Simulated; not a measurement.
MgMe(SeMe) (C₂H₆MgSe). Total charge 0; triplet. Geometry PBE0-D4/def2-SVP, that of the neutral singlet; atoms count from 1.

| atom | x (Å) | y (Å) | z (Å) |
| --- | --- | --- | --- |
| Mg1 | 0.437 | 0.636 | -0.594 |
| C2 | -0.810 | 2.080 | -1.441 |
| H3 | -1.109 | 2.848 | -0.707 |
| H4 | -1.736 | 1.637 | -1.845 |
| H5 | -0.312 | 2.605 | -2.275 |
| Se6 | 1.909 | -1.047 | 0.391 |
| C7 | 0.578 | -2.036 | 1.458 |
| H8 | 0.086 | -1.389 | 2.196 |
| H9 | 1.130 | -2.817 | 1.997 |
| H10 | -0.173 | -2.518 | 0.820 |

At PBE0-D4/def2-TZVP a singlet of charge 0 lies 3.94 eV below the triplet at the same geometry.

(1) Estimate the Mulliken populations from the PBE0/def2-TZVP orbitals of the program.

(2) Where does the spin sit?

(3) And the Mayer bond orders between heavy atoms (over 0.3)?

Results:

(1) 
| atom | charge (e) | spin (α − β) |
| --- | --- | --- |
| Mg1 | 0.37 | 0.60 |
| C2 | -0.78 | -0.02 |
| H3 | 0.15 | 0.00 |
| H4 | 0.15 | 0.00 |
| H5 | 0.15 | 0.00 |
| Se6 | -0.11 | 1.25 |
| C7 | -0.27 | -0.01 |
| H8 | 0.12 | 0.07 |
| H9 | 0.11 | 0.05 |
| H10 | 0.12 | 0.07 |
Mulliken values depend strongly on the basis.

(2) Summed by element: Mg 0.60, C -0.03, H 0.18, Se 1.25, of 2 unpaired in all. Largest on single atoms: Se6 1.25, Mg1 0.60, H10 0.07.

(3) Mg1–C2 0.86 (2.09 Å); Mg1–Se6 1.01 (2.44 Å); Se6–C7 0.58 (1.97 Å).
